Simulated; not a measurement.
Reactions of `SBCl`.

Computed with an electronic-structure code on PBE0-D4/def2-TZVP structures; ΔE is electronic, products minus reactants. CCSD(T)/CBS is the MP2 limit (def2-TZVPP, def2-QZVPP) plus CCSD(T) − MP2 in def2-TZVPP, frozen cores. Small cases extrapolate CCSD(T) itself. Functionals use def2-TZVPP. Open shells (•) are unrestricted, without spin–orbit coupling. Spin–orbit coupling would lower the free atoms: a little for B, Cl, S. For Ga outer-core shells are correlated without core-valence functions, so the limit isn't a true one: a few kJ/mol of doubt a bond, and 10 to 20 or more in all where bonds break to atoms. Scalar relativity is left out up to krypton. Each species was taken in one conformer, which may not be the lowest.

```csv
reaction,r2SCAN-D4 (kJ/mol)
`SBCl` + `[GaH3]` → `Cl[BH][GaH2]` + H₂S,103
`SBCl` + `N[SiH](O)F` → `O[SiH](F)NBS` + HCl,-21
`SBCl` → `S[B]Cl`• + H•,431
`SBCl` + `OCC(F)(F)F` → `FC(F)(F)COBCl` + H₂S,-48
`SBCl` + H–F → `FBS` + HCl,-47
`SBCl` + ethylmethylamine → `CCN(C)BCl` + H₂S,-62
`SBCl` → B• + Cl• + 2 H• + S•,1655
```

Give the CCSD(T)/CBS values in the same order. (An estimate is asked.)

The calculation gave: 93, -24, 457, -51, -42, -70, 1622 kJ/mol.

Largest T1 diagnostic: 0.016, for `S[B]Cl`•.

Extrapolated directly: `SBCl` + H–F → `FBS` + HCl; `SBCl` → B• + Cl• + 2 H• + S•.

Wall times of runs on species here (2 to 15 atoms): PBE0-D4/def2-TZVPP single point (14 runs), 0.15 to 20 s each on 2 to 4 threads, plus one NVIDIA H100 GPU for 2 of the runs; PBE0-D4/def2-TZVP vibrational analysis (12 runs), 1.2 s to 3 min each on 2 to 4 threads. They ran on various AMD EPYC and Arm Neoverse processors (where recorded). Some hosts and some GPUs were shared, so the times are rough. The program was a development build.
